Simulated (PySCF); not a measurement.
All values below come from PBE-D3(BJ)/def2-TZVP // B3LYP-D3(BJ)/def2-TZVP (PySCF). Gas-phase values, no solvent. Delta-SCF ions had no search for a lower state. Excitations are Tamm–Dancoff values on a coarser integration grid. The basis has no diffuse functions, so Rydberg states are missing or too high.

Reference species (SMILES): `CC1(C)C=C1` (neutral, multiplicity 1).

| Item | Result |
|---|---|
| dipole moment | 0.31 D |
| vertical ionisation energy (Delta-SCF) | 9.24 eV |
| HOMO–LUMO gap | 5.15 eV |
| T1 excitation (TDA) | 4.21 eV |

Changed species: `C1[C@H](C)C1=C`.

Question: Give the shifts of the dipole moment, vertical ionisation energy (Delta-SCF), HOMO–LUMO gap and T1 excitation (TDA).

Answer: the dipole moment rises by 0.22 D, to 0.53 D; the vertical ionisation energy (Delta-SCF) rises by 0.21 eV, to 9.45 eV; the HOMO–LUMO gap rises by 0.26 eV, to 5.41 eV; the T1 excitation (TDA) goes up by 0.22 eV, to 4.43 eV.
